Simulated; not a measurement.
Reactions of `C=C[SiH](Cl)C=C`.

Gas-phase electronic energies from the program, PBE0-D4/def2-TZVP geometries. CBS: MP2 limit from def2 TZ/QZ plus the TZ coupled-cluster correction, frozen cores. This one scheme is used for every species, atoms too. Open shells (•) are unrestricted, without spin–orbit coupling. Spin–orbit coupling would lower the free atoms: a little for C, Cl, Si. For Ge, Se outer-core shells are correlated without core-valence functions, so the limit isn't a true one: a few kJ/mol of doubt a bond, and 10 to 20 or more in all where bonds break to atoms. Scalar relativity is left out up to krypton. Each species was taken in one conformer, which may not be the lowest.

```json
{"reaction": "`C=C[SiH](Cl)C=C` + `S[SiH2]Cl` → `C=C[SiH](Cl)S[SiH2]Cl` + `C=C`", "MP2/CBS(def2) (kJ/mol)": "-75"}
{"reaction": "`C=C[SiH](Cl)C=C` → 4 C• + Cl• + 7 H• + Si•", "MP2/CBS(def2) (kJ/mol)": "5276"}
{"reaction": "`C=C[SiH](Cl)C=C` + `O[SiH2]F` → `C=CO[SiH2]F` + `C=C[SiH2]Cl`", "MP2/CBS(def2) (kJ/mol)": "85"}
{"reaction": "`C=C[SiH](Cl)C=C` + `[GeH3][SeH]` → `C=C[Se][GeH3]` + `C=C[SiH2]Cl`", "MP2/CBS(def2) (kJ/mol)": "43"}
```

**Question.** Give the CCSD(T)/CBS values in the same order. (An estimate is asked.)

**Answer.** The program gave: -68, 5193, 78, 46 kJ/mol.

Largest T1 diagnostic: 0.012, for `C=CO[SiH2]F`.

Wall times of runs on species here (6 to 13 atoms): PBE0-D4/def2-TZVP relaxation (9 runs), 2.9 to 56 s each on 2 to 4 threads, plus one NVIDIA H100 GPU for 2 of the runs; PBE0-D4/def2-TZVP vibrational analysis (6 runs), 12 s to 3.2 min each on 2 to 4 threads. They ran on various AMD EPYC and Arm Neoverse processors (where recorded). Some hosts and some GPUs were shared, and the program was a development build.
